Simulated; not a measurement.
Wavefunction ladder for `CC[O][GeH]([F])[F]`

Cartesian coordinates in Å:
```
C -1.6936 -0.5934 -0.8122
C -0.2276 -0.2929 -0.6365
O -0.0259 0.1975 0.6873
Ge 1.5636 0.6460 1.2339
F 2.2250 1.7919 0.1299
F 1.3118 1.4849 2.7048
H -1.8828 -0.9699 -1.8201
H -2.2878 0.3094 -0.6613
H -2.0211 -1.3459 -0.0927
H 0.1013 0.4560 -1.3657
H 0.3672 -1.2017 -0.7994
H 2.5699 -0.4820 1.4320
```

The species carries charge 0 and has multiplicity 1. Correlated methods include outer-core shells of Ge, which these sets cover unevenly. Scalar relativity is left out up to krypton. All single points use the PBE0-D4/def2-TZVP geometry. It is one conformer, not always the lowest. Frozen core, restricted reference, the Gaussian-basis code of the program.

```
     basis      HF (Eh)  MP2 corr.  CCSD corr.       (T)  CCSD(T) total
  def2-SVP  -2427.88912   -1.06733    -1.09831  -0.02525    -2429.01268
def2-TZVPP  -2428.59799   -1.33373    -1.35612  -0.04635    -2430.00046
def2-QZVPP  -2428.65787   -1.68616           –         –              –
```

Wall times of runs on this molecule (12 atoms): PBE0-D4/def2-SVP single point, 16 s; PBE0-D4/def2-TZVP vibrational analysis, 2.6 min. They ran on one NVIDIA H100 GPU, with 2 threads (processor not recorded). Some GPUs were shared, so the times are rough. The program was a development build.
